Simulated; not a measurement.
Values are calculated unless marked as measured or tabulated.
The protactinium ion Pa44+, 47 electrons, occupied as [Kr] 4d10 4f1.

Code: a radial shooting solver on a logarithmic mesh with Libxc functionals. Model: Dirac Kohn-Sham, BLYP, spin-unpolarised, spherical densities, finite nucleus; open shells fill j = l - 1/2 first; Fermi nuclear charge, rms radius 5.6995 fm.

Energy parts (eV):
part                       energy
total                  -709390.42
kinetic                 869438.05
electron-nucleus      -1732687.19
Hartree                 164474.26
exchange-correlation    -10615.53

Orbitals (lengths in bohr, moments of r in powers of bohr; r(90%) holds 90 % of the orbital's charge):
| orbital | occ. | eigenvalue (eV) | r(90%) | small-component weight |
|---|---|---|---|---|
| 1s1/2 | 2 | -114586.8 | 0.0257 | 1.24e-01 |
| 2s1/2 | 2 | -22899.91 | 0.0909 | 2.92e-02 |
| 2p1/2 | 2 | -22163.74 | 0.0788 | 2.94e-02 |
| 2p3/2 | 4 | -18538.32 | 0.0922 | 2.49e-02 |
| 3s1/2 | 2 | -7194.562 | 0.219 | 1.01e-02 |
| 3p1/2 | 2 | -6860.069 | 0.211 | 1.01e-02 |
| 3p3/2 | 4 | -6015.479 | 0.235 | 8.81e-03 |
| 3d3/2 | 4 | -5481.993 | 0.211 | 8.66e-03 |
| 3d5/2 | 6 | -5309.381 | 0.217 | 8.34e-03 |
| 4s1/2 | 2 | -3073.658 | 0.438 | 4.16e-03 |
| 4p1/2 | 2 | -2923.584 | 0.437 | 4.08e-03 |
| 4p3/2 | 4 | -2665.780 | 0.475 | 3.65e-03 |
| 4d3/2 | 4 | -2429.040 | 0.470 | 3.48e-03 |
| 4d5/2 | 6 | -2377.448 | 0.480 | 3.38e-03 |
| 4f5/2 | 1 | -2090.635 | 0.449 | 3.08e-03 |
| 4f7/2 | 0 | -2075.193 | 0.453 | 3.04e-03 |

The highest occupied level is 4f5/2 at -2090.6 eV. The electron density at the nucleus is 5.719e+06 e/bohr^3. The density falls to 0.001 e/bohr^3 at r = 0.94 bohr. For comparison, the ionisation energy in NIST's Atomic Spectra Database is 2130 eV (theoretical). In exact Kohn-Sham theory the highest level is minus the ionisation energy, but local and semilocal functionals leave it too shallow, through self-interaction and a potential that decays too fast; potentials with the right tail come closer.

Beside tabulated values, note that spin-unpolarised runs miss the spin-polarisation part of the exchange energy of open shells.

The calculation behind this needed 0.12 s of wall time on one thread (processor not recorded).
